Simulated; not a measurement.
The numbers below are computed, except where a source is named.
Question: The mean radii <r> (bohr) of the occupied orbitals of an atom or ion are listed with their occupations. Code: a radial shooting solver on a logarithmic mesh with Libxc functionals. Model: scalar-relativistic Kohn-Sham, PBE, spin-polarised, spherical densities, finite nucleus; Fermi nuclear charge, rms radius of each element as measured or else 0.836 A^(1/3) + 0.57 fm.

orbital  occ.      <r>
1s down     1  0.01388
1s up       1  0.01388
2s up       1  0.05827
2s down     1  0.05827
2p up       3  0.05412
2p down     3  0.05412
3s up       1   0.1503
3s down     1   0.1503
3p up       3   0.1543
3p down     3   0.1543
3d up       5   0.1403
3d down     5   0.1403
4s up       1   0.3260
4s down     1   0.3260
4p up       3   0.3506
4p down     3   0.3506
4d up       5   0.3642
4d down     5   0.3642
4f up       7   0.3622
4f down     7   0.3622
5s up       1   0.6826
5s down     1   0.6820
5p up       3   0.7684
5p down     3   0.7675
5d up       5   0.9074
5d down     5   0.9057
6s up       1    1.510
6s down     1    1.509
6p up       3    1.848
6p down     3    1.850
5f up       2    1.538
6d up       1    2.777

Name the element and its charge. Open shells, if any, are filled with parallel spins first.

Answer: Z = 91, protactinium, charge +2: Pa2+ in [Rn] 5f2 6d1. The 1s radius gives Z: for a bare nucleus <r> = (2 gamma + 1)/(2Z) with gamma = sqrt(1 - (Z/c)^2), 0.01371 bohr for Z = 91, and screening makes it slightly larger (0.01388 here). The occupations add up to 89, and the charge is Z minus that.

The run behind this took 0.35 s of wall time on one thread (processor not recorded).
